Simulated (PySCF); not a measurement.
C4H7F3GeS.
Structure used (PBE0-D3(BJ)/def2-SVP), in Å, numbered top down from 1:
```xyz
16
C4H7F3GeS angstrom
F      3.8522    0.0917    0.8331
C      2.7077    0.0591    0.1596
F      2.7922   -0.8987   -0.7658
F      2.5852    1.2132   -0.4999
S      1.3635   -0.2325    1.3277
C     -0.0261   -0.3844    0.1486
C     -1.3126   -0.8342    0.8683
Ge    -2.3203    0.1668   -0.5156
C     -0.4805    0.8932   -0.5812
H      0.2678   -1.1514   -0.5853
H     -1.4346   -0.3142    1.8326
H     -1.4253   -1.9146    1.0251
H     -3.4658    1.0868   -0.0607
H     -2.7421   -0.6714   -1.7345
H     -0.4138    1.7702    0.0812
H      0.0336    1.1184   -1.5237
```

Computed with PySCF at PBE0/def2-SVPD, non-relativistic, on one gas-phase PBE0-D3(BJ)/def2-SVP geometry that isn't relaxed in the solvent. The solvent is an IEF-PCM continuum (van der Waals radii × 1.2), and excitations are vertical TDDFT with non-equilibrium linear response and a frozen core. Specific hydrogen bonds and non-electrostatic terms are outside this model. Spin–orbit coupling is left out although an atom past zinc is present.

Gas-phase singlets (H = HOMO, L = LUMO):

| state | E (eV) | λ (nm) | f | leading configurations |
| --- | --- | --- | --- | --- |
| S1 | 5.487 | 226 | 0.005 | H→L 80%, H→L+1 8% |
| S2 | 6.429 | 193 | 0.030 | H→L+1 81%, H→L 12% |
| S3 | 6.790 | 183 | 0.013 | H→L+2 61%, H→L+3 15%, H→L+1 8% |
| S4 | 6.895 | 180 | 0.032 | H→L+3 75%, H→L+2 12% |
| S5 | 6.988 | 177 | 0.028 | H-1→L 65%, H-2→L 23% |

Give the list for benzene (ε = 2.271), n² = 2.25.

```
state  E (eV)  λ (nm)      f           leading configurations  change by rank (eV)
   S1   5.513     225  0.008                          H→L 85%               +0.026
   S2   6.538     190  0.053                H→L+1 85%, H→L 8%               +0.109
   S3   6.865     181  0.028  H-1→L 35%, H→L+3 32%, H→L+2 18%               +0.075
   S4   6.893     180  0.034  H-2→L 32%, H→L+2 30%, H-1→L 18%               -0.002
   S5   6.920     179  0.099             H→L+3 55%, H-1→L 39%               -0.068
```

How do the frontier levels move from gas to benzene?

```
orbital  gas (eV)  solvent (eV)  change (eV)                    Löwdin shares, gas                Löwdin shares, solvent
 LUMO+2      0.42          0.56        +0.14  Ge8 36 %, H14 15 %, S5 10 %, H13 9 %  Ge8 38 %, H14 15 %, H13 10 %, S5 9 %
 LUMO+1      0.07          0.22        +0.15  Ge8 32 %, S5 12 %, H13 11 %, H14 8 %  Ge8 32 %, S5 11 %, H13 11 %, H14 8 %
   LUMO     -0.33         -0.22        +0.11     S5 29 %, Ge8 20 %, C7 8 %, C6 7 %     S5 34 %, Ge8 16 %, C6 8 %, C2 7 %
   HOMO     -7.34         -7.31        +0.03       S5 64 %, C9 9 %, C6 7 %, C2 6 %      S5 62 %, C9 10 %, C6 7 %, C2 6 %
 HOMO-1     -8.45         -8.27        +0.18   C7 35 %, Ge8 23 %, C9 16 %, H12 5 %   C7 35 %, Ge8 23 %, C9 15 %, H12 5 %
 HOMO-2     -8.57         -8.44        +0.13   S5 21 %, C9 19 %, Ge8 18 %, C6 13 %   S5 22 %, C9 19 %, Ge8 17 %, C6 13 %
 HOMO-3     -9.49         -9.31        +0.18  Ge8 24 %, H13 17 %, H14 12 %, C9 8 %  Ge8 27 %, H13 18 %, H14 14 %, C9 8 %
```

The HOMO–LUMO gap goes from 7.01 to 7.09 eV.

Time and hardware: of two timed runs behind this (TDDFT PBE0/def2-SVPD; inputs of 16 atoms), the shorter needed 2.2 min of wall time and the longer 11 min, on one thread of Intel Xeon at 2.5 GHz. The hosts were shared with other jobs, which can slow a run.
